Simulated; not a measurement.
Reaction (redistribution): `[SiH3][SiH2][BH][GeH3]` + `C#C[SiH2]S` → `[SiH3][SiH2]BS` + `C#C[SiH2][GeH3]`

Computed with an electronic-structure code on PBE0-D4/def2-TZVP structures; ΔE is electronic, products minus reactants. CBS: MP2 limit from def2 TZ/QZ plus the TZ coupled-cluster correction, frozen cores. DFT in def2-TZVPP. B3LYP here is the variant with VWN-RPA as its local correlation; programs differ in this. For Ge outer-core shells are correlated without core-valence functions, which leaves a few kJ/mol of doubt a bond. Scalar relativity is left out up to krypton. Each species was taken in one conformer, which may not be the lowest.

```json
{"level": "PBE-D4", "ΔE (kJ/mol)": "-77.8", "difference from CCSD(T)/CBS": "-10.6"}
{"level": "r2SCAN-D4", "ΔE (kJ/mol)": "-73.7", "difference from CCSD(T)/CBS": "-6.5"}
{"level": "B3LYP-D4", "ΔE (kJ/mol)": "-72.9", "difference from CCSD(T)/CBS": "-5.7"}
{"level": "ωB97M-V", "ΔE (kJ/mol)": "-70.0", "difference from CCSD(T)/CBS": "-2.8"}
{"level": "B2PLYP", "ΔE (kJ/mol)": "-73.6", "difference from CCSD(T)/CBS": "-6.4"}
{"level": "PBE", "ΔE (kJ/mol)": "-79.3", "difference from CCSD(T)/CBS": "-12.1"}
{"level": "r2SCAN", "ΔE (kJ/mol)": "-74.0", "difference from CCSD(T)/CBS": "-6.8"}
{"level": "PBE0", "ΔE (kJ/mol)": "-76.1", "difference from CCSD(T)/CBS": "-8.9"}
{"level": "B3LYP", "ΔE (kJ/mol)": "-75.3", "difference from CCSD(T)/CBS": "-8.1"}
{"level": "HF/def2-TZVPP", "ΔE (kJ/mol)": "-63.2", "difference from CCSD(T)/CBS": "4.0"}
{"level": "MP2/def2-TZVPP", "ΔE (kJ/mol)": "-70.7", "difference from CCSD(T)/CBS": "-3.5"}
{"level": "SCS-MP2/def2-TZVPP", "ΔE (kJ/mol)": "-68.9", "difference from CCSD(T)/CBS": "-1.7"}
{"level": "HF/def2-QZVPP", "ΔE (kJ/mol)": "-62.9", "difference from CCSD(T)/CBS": "4.3"}
{"level": "MP2/def2-QZVPP", "ΔE (kJ/mol)": "-68.6", "difference from CCSD(T)/CBS": "-1.4"}
{"level": "SCS-MP2/def2-QZVPP", "ΔE (kJ/mol)": "-66.9", "difference from CCSD(T)/CBS": "0.3"}
{"level": "HF/CBS(def2)", "ΔE (kJ/mol)": "-62.8", "difference from CCSD(T)/CBS": "4.4"}
{"level": "CCSD(T)/CBS", "ΔE (kJ/mol)": "-67.2", "difference from CCSD(T)/CBS": "0"}
```

Largest T1 diagnostic among the species: 0.016.

In def2-TZVPP, CCSD(T) changes the Hartree–Fock value by −7.4 kJ/mol (the triples alone add −2.4 kJ/mol) and MP2 changes it by −7.5 kJ/mol. From PBE to PBE0 (25 % exact exchange), in def2-TZVPP and without D4, ΔE moves by +3.2 kJ/mol.

CCSD(T)/CBS has its own doubt, a few kJ/mol and more with outer-core shells, so smaller differences from it don't rank the levels.

Wall-clock times of runs on species here (8 to 13 atoms): PBE-D4/def2-TZVPP single point (4 runs), 2.6 to 3.8 s each; B3LYP-D4/def2-TZVPP single point (4 runs), 5 to 8.5 s each; B97M-V/def2-TZVPP single point (2 runs), 7.5 to 12 s each; wB97M-V/def2-TZVPP single point (4 runs), 13 to 20 s each; PBE0-D4/def2-TZVP relaxation (4 runs), 22 to 78 s each; CCSD(T)/def2-TZVPP single point (4 runs), 66 s to 5.5 min each. They ran on 2 to 4 threads of Arm Neoverse N1 or Arm Neoverse V1 (where recorded). Some hosts were shared with other jobs. The program was a development build.
